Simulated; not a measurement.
A set of 12 reactions (substitution), with CCSD(T)/CBS values in kJ/mol:

| reaction | ΔE |
| --- | --- |
| `FCC(Br)I` + HBr → `BrC(Br)I` + `CF` | 55.1 |
| `F[CH](F)[GaH2]` + `OC(F)F` → `FC(F)OC(F)F` + `[GaH3]` | 14.0 |
| `OC(F)C1C=C1` + H–F → `OC(F)F` + `C1=CC1` | 15.8 |
| `B[CH]([GaH2])[SiH2]F` + HCl → `B[CH](Cl)[GaH2]` + `F[SiH3]` | 85.2 |
| `[GeH3][C]1=N[SiH2]1` + H₂S → `SC1=N[SiH2]1` + GeH₄ | 9.7 |
| `[OH][Al]([OH])[CH]1B[SiH2]1` + HBr → `BrC1B[SiH2]1` + `[OH][AlH][OH]` | 124.1 |
| `Cc1cccnc1` + H–F → `Fc1cccnc1` + CH₄ | 46.3 |
| `CSB(F)F` + `O/C=C\Cl` → `CO/C=C/Cl` + `FB(F)S` | 57.6 |
| `C[CH2][Al]([OH])[Cl]` + `[OH][Ti]([F])([F])[F]` → `CC[O][Ti]([F])([F])[F]` + `[OH][AlH][Cl]` | 52.6 |
| `C#CCO` + `C[SiH2]O` → `C[SiH2]OCO` + `C#C` | 23.5 |
| `C[O][W](=[NH])(=[NH])[O]C` + `N[SiH](S)Cl` → `CN[SiH](S)Cl` + `C[O][W](=[NH])(=[NH])[OH]` | -12.6 |
| `OC[SeH]` + CH₃NH₂ → `CNC[SeH]` + H₂O | -26.8 |

Calculated with an electronic-structure code (gas phase, PBE0-D4/def2-TZVP geometries, no zero-point term in ΔE). CBS: MP2 limit from def2 TZ/QZ plus the TZ coupled-cluster correction, frozen cores. This one scheme is used for every species. Double bonds are as drawn, so ΔE can hold a change between cis and trans. Functionals use def2-TZVPP. B3LYP here is the variant with VWN-RPA as its local correlation; programs differ in this. def2 core potentials past Kr. For Br, Ga, Ge, I, Se, Ti, W outer-core shells are correlated without core-valence functions, which leaves a few kJ/mol of doubt a bond. Scalar relativity is left out up to krypton. Each species was taken in one conformer, which may not be the lowest. Close contacts that the SMILES don't draw, and that count in the energies: Ga···Cl 2.52 Å in `B[CH](Cl)[GaH2]`.

(1) Give the mean, mean absolute and largest difference (level minus CCSD(T)/CBS, kJ/mol) for: PBE-D4, PBE0-D4, B3LYP-D4, ωB97X-V, PBE, r2SCAN, PBE0, HF/def2-TZVPP, MP2/def2-TZVPP, SCS-MP2/def2-TZVPP, CCSD/def2-TZVPP, CCSD(T)/def2-TZVPP, MP2/def2-QZVPP, MP2/CBS(def2). (Best estimate.)

The largest T1 diagnostic in the set is 0.023, for `[OH][Ti]([F])([F])[F]` (customary mark 0.02).

CCSD(T)/CBS is a level of theory with its own doubt, and the functionals carry their triple-zeta basis error, so these figures describe this set and don't rank the functionals.

Answers

(1) Computed: 
```tsv
level	mean	mean absolute	largest
PBE-D4	-4.8	7.8	-19.0
PBE0-D4	-2.6	5.4	-12.3
B3LYP-D4	-5.7	7.8	-18.5
ωB97X-V	-4.3	6.3	-18.0
PBE	-5.9	10.1	-24.2
r2SCAN	-4.5	8.4	-24.2
PBE0	-3.5	6.8	-16.9
HF/def2-TZVPP	-8.0	14.1	-34.4
MP2/def2-TZVPP	-0.1	2.7	6.9
SCS-MP2/def2-TZVPP	-2.9	3.6	-8.7
CCSD/def2-TZVPP	-1.8	4.8	-9.8
CCSD(T)/def2-TZVPP	-2.1	3.8	-8.8
MP2/def2-QZVPP	1.1	3.8	10.0
MP2/CBS(def2)	1.9	5.0	11.9
```

Wall-clock times of runs on species here (2 to 15 atoms): PBE-D4/def2-TZVPP single point (45 runs), 0.2 to 17 s each on 2 to 4 threads, plus one NVIDIA H100 GPU for 3 of the runs; wB97X-V/def2-TZVPP single point (45 runs), 0.4 to 20 s each on 2 to 4 threads, plus one NVIDIA H100 GPU for 3 of the runs; PBE0-D4/def2-TZVP relaxation (45 runs), 0.6 s to 2.4 min each on 2 to 4 threads, plus one NVIDIA H100 GPU for 5 of the runs; PBE0-D4/def2-TZVP vibrational analysis (39 runs), 0.8 s to 5.2 min each on 2 to 4 threads, plus one NVIDIA H100 GPU for 5 of the runs. They ran on various AMD EPYC, Arm Neoverse and Intel Xeon processors (where recorded). Some hosts and some GPUs were shared, so the times are rough. The program was a development build.
